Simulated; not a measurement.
`O[SiH2]CBS` + NH₃ → `N[SiH2]CBS` + H₂O  (ligand exchange at the Si–O bond)

Program: an electronic-structure code. Geometries: PBE0-D4/def2-TZVP. ΔE: electronic, gas phase. CCSD(T)/CBS adds triple-zeta CCSD(T) − MP2 to the extrapolated MP2 energy (def2 sets, frozen cores). This one scheme is used for every species. Each species was taken in one conformer, which may not be the lowest.

```
     species  CCSD(T)/CBS(def2) energy (Eh)
`O[SiH2]CBS`                     -829.17477
         NH₃                      -56.50880
`N[SiH2]CBS`                     -809.29030
         H₂O                      -76.37941
```

**Question.** Work out ΔE.

**Answer.** ΔE = (-809.29030) + (-76.37941) − (-829.17477) − (-56.50880) = 0.01386 Eh = +8.7 kcal/mol.

Largest T1 diagnostic among the species: 0.013.

In def2-TZVPP, CCSD(T) changes the Hartree–Fock value by −2.6 kcal/mol (the triples alone add −0.3 kcal/mol) and MP2 changes it by −2.9 kcal/mol. The D4 term adds −1.5 kcal/mol with B3LYP and −0.8 kcal/mol with PBE0; it sums over pairs of atoms, weighted by their polarisabilities, and B3LYP, whose exchange is more repulsive, gets the larger term.

B3LYP here is the variant with VWN-RPA as its local correlation; programs differ in this.

Wall-clock times of runs on species here (3 to 13 atoms): PBE0-D4/def2-TZVPP single point (4 runs), 0.2 to 1.7 s each; CCSD(T)/def2-TZVPP single point (4 runs), 0.3 to 81 s each. They ran on 2 to 4 threads of AMD EPYC 7R13 or AMD EPYC 9R45 (where recorded). Some hosts were shared, so the times are rough. The program was a development build.
